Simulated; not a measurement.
Ge II, 31 electrons, occupied as [Ar] 3d10 4s2 4p1 (the NIST ground configuration). Calculated with a radial shooting solver on a logarithmic mesh with Libxc functionals: scalar-relativistic Kohn-Sham, BLYP, spin-polarised, spherical densities, finite nucleus; open shells are filled with parallel spins first; Fermi nuclear charge, rms radius 4.0742 fm.

X-ray form factor f0, the Fourier transform of the density (f0(0) = 31):

| sin(theta)/lambda (1/angstrom) | f0 (electrons) |
|---|---|
| 0.05 | 30.500 |
| 0.1 | 29.186 |
| 0.15 | 27.447 |
| 0.2 | 25.602 |
| 0.25 | 23.810 |
| 0.3 | 22.110 |
| 0.4 | 18.975 |
| 0.5 | 16.173 |
| 0.6 | 13.753 |
| 0.8 | 10.179 |
| 1 | 8.056 |
| 1.25 | 6.623 |
| 1.5 | 5.768 |
| 2 | 4.435 |

Timing: the run behind this took 0.2 s of wall time on one thread of Arm Neoverse V2. The host was shared, so the time is rough.
